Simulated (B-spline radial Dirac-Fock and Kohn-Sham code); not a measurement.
Es³⁺: non-radiative channels of the M2 vacancy

System: the Es³⁺ ion, [Rn] 5f10.

Model: one-electron (LDA, Dirac) transition rates at Dirac-Fock energies. Program: an atomic code on a B-spline grid. Kinetic energies are configuration averages from the vacuum level; the two-hole energies are estimated from single-hole states.

```
transition  kinetic energy (eV)  width (meV)  share (%)
   M2-M4N2                161.1          856        5.5
   M2-M3N4                176.3          187        1.2
   M2-M5N1                214.8          119        0.8
   M2-M3N5                241.4          329        2.1
   M2-M5N2                408.8          961        6.1
   M2-M4N3                520.2          452        2.9
   M2-M3N6                644.5          467        3.0
   M2-M3N7                663.0          360        2.3
   M2-M4N4                827.3          274        1.7
   M2-M4N5                889.8          522        3.3
   M2-M4N6               1296.8         2680       17.2
   M2-M4N7               1312.0         4260       27.2
   M2-M4O1               1442.8          214        1.4
   M2-M4O2               1525.1          179        1.1
   M2-M5N6               1542.6          163        1.0
   M2-M4O5               1753.6          115        0.7
   M2-M5O2               1773.3          150        1.0
   M2-M4O6               1889.0          173        1.1
   M2-M4O7               1890.9          284        1.8
   M2-N2N3               3455.2          160        1.0
   M2-N2N4               3766.5          166        1.1
   M2-N2N5               3824.0          255        1.6
   M2-N2N7               4244.8          170        1.1
   M2-N6N7               5374.9          178        1.1
```

Coster-Kronig rates are the weakest part of this model and often come out 1.5 to 2.5 times too large. The listed channels hold 87 % of the non-radiative rate. Summed by principal shells, of 15.6 eV in all: MMN 76.0 %, MMO 10.7 %, MNN 9.0 %, MNO 2.8 %, MMP 1.0 %, MNP 0.3 %.

Values without a named source are computed, but for edge energies of neutral atoms, which are taken from tables.
